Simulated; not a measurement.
Wavefunction ladder for CH4AlBrOS (`C[O][Al]([SH])[Br]`)

Cartesian coordinates in Å:
```
C 0.1808 -0.7458 1.4274
O -0.3511 -0.2754 0.2195
Al 0.1892 0.6779 -1.0425
S -1.1257 1.0903 -2.7081
Br 2.2655 1.5350 -1.0284
H 0.1719 -1.8398 1.4348
H 1.2109 -0.4082 1.5874
H -0.4308 -0.3936 2.2635
H -2.1107 0.3596 -2.1536
```

Total charge 0; spin multiplicity 1. Correlated methods include outer-core shells of Br, which these sets cover unevenly. Scalar relativity is left out up to krypton. The structure was optimised at the PBE0-D4/def2-TZVP level. It is one conformer, not always the lowest. Frozen core, restricted reference, the Gaussian-basis code of the program.

```tsv
basis	HF (Eh)	MP2 corr.	CCSD corr.	(T)	CCSD(T) total
def2-SVP	-3326.49170	?	-0.77966	-0.01892	?
def2-TZVPP	-3327.17006	-0.92954	?	-0.03716	?
def2-QZVPP	?	?	–	–	–
```

(1) Fill in the withheld values. (An estimate is asked.)

## Answers

(1) Computed: def2-SVP MP2 corr.: -0.73993; def2-SVP CCSD(T) total: -3327.29028; def2-TZVPP CCSD corr.: -0.96841; def2-TZVPP CCSD(T) total: -3328.17563; def2-QZVPP HF (Eh): -3327.24318; def2-QZVPP MP2 corr.: -1.30028.

Wall-clock times of runs on this molecule (9 atoms): PBE0-D4/def2-SVP single point, 1.2 s; PBE0-D4/def2-TZVPP single point, 3.2 s; PBE0-D4/def2-QZVPP single point, 9 s; MP2/def2-QZVPP single point, 19 s; PBE0-D4/def2-TZVP vibrational analysis, 2.3 min; CCSD(T)/def2-TZVPP single point, 3 min. They ran on 4 threads (processor not recorded). The program was a development build.
